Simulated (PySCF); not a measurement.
Members of one series of related molecules.

All values: CAM-B3LYP/def2-SVPD (PySCF) at GFN2-xTB geometries, gas phase, one conformer each. Core orbitals are frozen in the response; Δα² is half the sum of the squared differences of the principal polarisabilities.

Problem. Rank by HOMO energy, lowest first.
A. `[SiH2]1C(O[SiH3])=CC=C1`
B. `FC(F)OC1=CC=C[SiH2]1`
C. `N#CC1=CC=C[SiH2]1`
D. `CC(=S)C1=CC=C[SiH2]1`
E. `CSC1=CC=C[SiH2]1`
F. `C1C=C[SiH2]C=1C[SiH3]`

Solution. C (-8.48 eV), B (-7.93 eV), D (-7.66 eV), F (-7.45 eV), A (-7.32 eV), E (-6.87 eV).

Problem. Rank by polarisability anisotropy Δα, highest first.
A. `[F:1][CH:2]([F:3])[O:4][C:5]1=[CH:6][CH:7]=[CH:8][SiH2:9]1` with F1–C2–O4–C5 -167°, C2–O4–C5–C6 -9°
B. `[CH2:1]=[C:2]([CH3:3])[C:4]1=[CH:5][CH:6]=[CH:7][SiH2:8]1` with C1–C2–C4–C5 180°
C. `ClC1=CC=C[SiH2]1`
D. `[CH3:1][S:2][C:3]1=[CH:4][CH:5]=[CH:6][SiH2:7]1` with C1–S2–C3–C4 179°
E. `[CH2:1]=[CH:2][CH2:3][C:4]1=[CH:5][CH:6]=[CH:7][SiH2:8]1` with C1–C2–C3–C4 -115°, C2–C3–C4–C5 -107°
F. `[CH3:1][C:2](=[S:3])[C:4]1=[CH:5][CH:6]=[CH:7][SiH2:8]1` with C1–C2–C4–C5 0°

Solution. F (12.18 Å³), B (9.14 Å³), D (8.61 Å³), E (6.86 Å³), C (5.85 Å³), A (5.39 Å³).

All values together:

| SMILES | formula | μ (D) | HOMO (eV) | LUMO (eV) | α (Å³) | Δα (Å³) | electrons | α per electron (Å³) |
| --- | --- | --- | --- | --- | --- | --- | --- | --- |
| [SiH3]CC1=CC=C[SiH2]1 | C5H10Si2 | 0.46 | -7.45 | -0.30 | 16.21 | 5.94 | 68 | 0.238 |
| FC(F)OC1=CC=C[SiH2]1 | C5H6F2OSi | 2.78 | -7.93 | -0.56 | 12.94 | 5.39 | 76 | 0.170 |
| C=CCC1=CC=C[SiH2]1 | C7H10Si | 0.35 | -7.67 | -0.32 | 15.63 | 6.86 | 66 | 0.237 |
| ClC1=CC=C[SiH2]1 | C4H5ClSi | 1.77 | -7.85 | -0.67 | 12.38 | 5.85 | 60 | 0.206 |
| C=C(C)C1=CC=C[SiH2]1 | C7H10Si | 0.58 | -7.29 | -0.70 | 16.27 | 9.14 | 66 | 0.246 |
| N#CC1=CC=C[SiH2]1 | C5H5NSi | 4.96 | -8.48 | -1.50 | 12.81 | 7.53 | 56 | 0.229 |
| CSC1=CC=C[SiH2]1 | C5H8SSi | 1.29 | -6.87 | -0.41 | 15.67 | 8.61 | 68 | 0.230 |
| ClC(Cl)C1=CC=C[SiH2]1 | C5H6Cl2Si | 2.48 | -8.24 | -0.89 | 16.21 | 4.84 | 84 | 0.193 |
| CC(=S)C1=CC=C[SiH2]1 | C6H8SSi | 3.48 | -7.66 | -1.92 | 18.31 | 12.18 | 74 | 0.247 |
| O=S(=O)(O)C1=CC=C[SiH2]1 | C4H6O3SSi | 4.74 | -8.89 | -1.41 | 14.47 | 5.54 | 84 | 0.172 |
| [SiH3]OC1=CC=C[SiH2]1 | C4H8OSi2 | 0.62 | -7.32 | -0.22 | 14.73 | 6.35 | 68 | 0.217 |

Conformers: `[SiH3:1][CH2:2][C:3]1=[CH:4][CH:5]=[CH:6][SiH2:7]1` with Si1–C2–C3–C4 -94°; `[F:1][CH:2]([F:3])[O:4][C:5]1=[CH:6][CH:7]=[CH:8][SiH2:9]1` with F1–C2–O4–C5 -167°, C2–O4–C5–C6 -9°; `[CH2:1]=[CH:2][CH2:3][C:4]1=[CH:5][CH:6]=[CH:7][SiH2:8]1` with C1–C2–C3–C4 -115°, C2–C3–C4–C5 -107°; `[CH2:1]=[C:2]([CH3:3])[C:4]1=[CH:5][CH:6]=[CH:7][SiH2:8]1` with C1–C2–C4–C5 180°; `[CH3:1][S:2][C:3]1=[CH:4][CH:5]=[CH:6][SiH2:7]1` with C1–S2–C3–C4 179°; `[Cl:1][CH:2]([Cl:3])[C:4]1=[CH:5][CH:6]=[CH:7][SiH2:8]1` with Cl1–C2–C4–C5 120°; `[CH3:1][C:2](=[S:3])[C:4]1=[CH:5][CH:6]=[CH:7][SiH2:8]1` with C1–C2–C4–C5 0°; `[O:1]=[S:2](=[O:3])([OH:4])[C:5]1=[CH:6][CH:7]=[CH:8][SiH2:9]1` with O1–S2–O4–H -125°, O1–S2–C5–C6 143°; `[SiH3:1][O:2][C:3]1=[CH:4][CH:5]=[CH:6][SiH2:7]1` with Si1–O2–C3–C4 180°.

Problem. How closely does the mean polarisability follow the number of electrons in this set?

Solution. The correlation coefficient is 0.35; α per electron runs from 0.170 to 0.247 Å³.

Cost: 11 timed runs behind this (TDDFT CAM-B3LYP/def2-SVPD; inputs of 11 to 18 atoms) took 34 s to 3.2 min of wall time each (median 2.2 min), on one thread of various AMD EPYC, Arm Neoverse and Intel Xeon processors. The hosts were shared, so the times are rough.
